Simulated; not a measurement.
Mc, configuration [Rn] 5f14 6d10 7s2 7p3 (a chosen configuration; the ground configuration is not known).

All-electron calculation, scalar-relativistic Kohn-Sham, XLYP, spin-unpolarised, spherical densities, finite nucleus; Fermi nuclear charge, rms radius 6.1 fm (estimated from 0.836 A^(1/3) + 0.57 fm). Program: a radial shooting solver on a logarithmic mesh with Libxc functionals.

Energy parts (hartree):
| part | energy |
|---|---|
| total | -50430.4150 |
| kinetic | 68440.1321 |
| electron-nucleus | -135901.0134 |
| Hartree | 17752.8191 |
| exchange-correlation | -722.3528 |

Orbitals (lengths in bohr, moments of r in powers of bohr; r(90%) holds 90 % of the orbital's charge):
[
 {"orbital": "1s", "occ.": "2", "eigenvalue (hartree)": "-7602.648", "<r^2>": "0.0001275", "<1/r>": "201.3", "r(90%)": "0.0179"},
 {"orbital": "2s", "occ.": "2", "eigenvalue (hartree)": "-1569.199", "<r^2>": "0.001846", "<1/r>": "47.48", "r(90%)": "0.0621"},
 {"orbital": "2p", "occ.": "6", "eigenvalue (hartree)": "-1154.772", "<r^2>": "0.001988", "<1/r>": "32.57", "r(90%)": "0.0662"},
 {"orbital": "3s", "occ.": "2", "eigenvalue (hartree)": "-423.5327", "<r^2>": "0.01210", "<1/r>": "16.76", "r(90%)": "0.152"},
 {"orbital": "3p", "occ.": "6", "eigenvalue (hartree)": "-313.4225", "<r^2>": "0.01490", "<1/r>": "12.76", "r(90%)": "0.170"},
 {"orbital": "3d", "occ.": "10", "eigenvalue (hartree)": "-250.3466", "<r^2>": "0.01282", "<1/r>": "11.41", "r(90%)": "0.162"},
 {"orbital": "4s", "occ.": "2", "eigenvalue (hartree)": "-122.7951", "<r^2>": "0.05397", "<1/r>": "7.305", "r(90%)": "0.313"},
 {"orbital": "4p", "occ.": "6", "eigenvalue (hartree)": "-87.21995", "<r^2>": "0.06975", "<1/r>": "5.822", "r(90%)": "0.357"},
 {"orbital": "4d", "occ.": "10", "eigenvalue (hartree)": "-63.25766", "<r^2>": "0.07538", "<1/r>": "5.189", "r(90%)": "0.377"},
 {"orbital": "4f", "occ.": "14", "eigenvalue (hartree)": "-41.52392", "<r^2>": "0.06765", "<1/r>": "4.818", "r(90%)": "0.368"},
 {"orbital": "5s", "occ.": "2", "eigenvalue (hartree)": "-32.85699", "<r^2>": "0.2060", "<1/r>": "3.471", "r(90%)": "0.603"},
 {"orbital": "5p", "occ.": "6", "eigenvalue (hartree)": "-20.93075", "<r^2>": "0.2808", "<1/r>": "2.797", "r(90%)": "0.707"},
 {"orbital": "5d", "occ.": "10", "eigenvalue (hartree)": "-12.10905", "<r^2>": "0.3576", "<1/r>": "2.394", "r(90%)": "0.808"},
 {"orbital": "6s", "occ.": "2", "eigenvalue (hartree)": "-6.47928", "<r^2>": "0.8257", "<1/r>": "1.605", "r(90%)": "1.21"},
 {"orbital": "5f", "occ.": "14", "eigenvalue (hartree)": "-4.10437", "<r^2>": "0.4973", "<1/r>": "1.973", "r(90%)": "0.980"},
 {"orbital": "6p", "occ.": "6", "eigenvalue (hartree)": "-3.14931", "<r^2>": "1.296", "<1/r>": "1.230", "r(90%)": "1.53"},
 {"orbital": "6d", "occ.": "10", "eigenvalue (hartree)": "-0.79171", "<r^2>": "2.473", "<1/r>": "0.8810", "r(90%)": "2.17"},
 {"orbital": "7s", "occ.": "2", "eigenvalue (hartree)": "-0.67361", "<r^2>": "4.750", "<1/r>": "0.6256", "r(90%)": "2.97"},
 {"orbital": "7p", "occ.": "3", "eigenvalue (hartree)": "-0.15279", "<r^2>": "12.68", "<1/r>": "0.3811", "r(90%)": "5.02"}
]

The highest occupied level is 7p at -4.158 eV. The density falls to 0.001 e/bohr^3 at r = 4.94 bohr.

Time and hardware: the calculation behind this took 0.28 s on one thread (processor not recorded).
